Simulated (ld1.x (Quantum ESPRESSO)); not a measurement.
# PBEsol TM dataset for Cm (Z = 96), scalar-relativistic all-electron reference.

```
Element                 : Cm (Z = 96)
Generator               : ld1.x (Quantum ESPRESSO) 7.5
Type                    : norm-conserving Troullier–Martins (Kleinman–Bylander form)
Functional              : PBEsol
Relativity              : scalar-relativistic
Frozen core             : [Xe] 4f14 5d10
Valence charge          : 18
Reference configuration : 5f7 6s2 6p6 6d0 7s0 7p0 (charge +3)
Partial waves           : 6p (bound): rc 2.15 bohr; 6d (bound, empty): rc 3.55 bohr; 5f (bound): rc 0.90 bohr; 6s (bound): rc 1.65 bohr
Local potential         : the s channel
Core correction         : Bessel-smoothed model core inside 0.70 bohr
```

Calculated quality:

* Cutoffs needed: 260 Ry and 300 Ry (the cutoffs (Ry, on a coarse ladder) from which the occupation-weighted sum of valence levels, in a spherical-Bessel basis at the reference potential, stays within 10 and 1 mRy of its value at 400 Ry)
* Ghost test: no extra level below or beside the all-electron valence levels (p, d, f, s tested) (spherical-Bessel basis up to 400 Ry, 20 bohr box)
* Largest excitation error: +767 meV (all-electron minus pseudo) for 5f6 6s2 6p6 6d1 7s2 7p0, out of 7 test configurations

Generation and tests took about 4.8 s on one core of a shared server CPU.
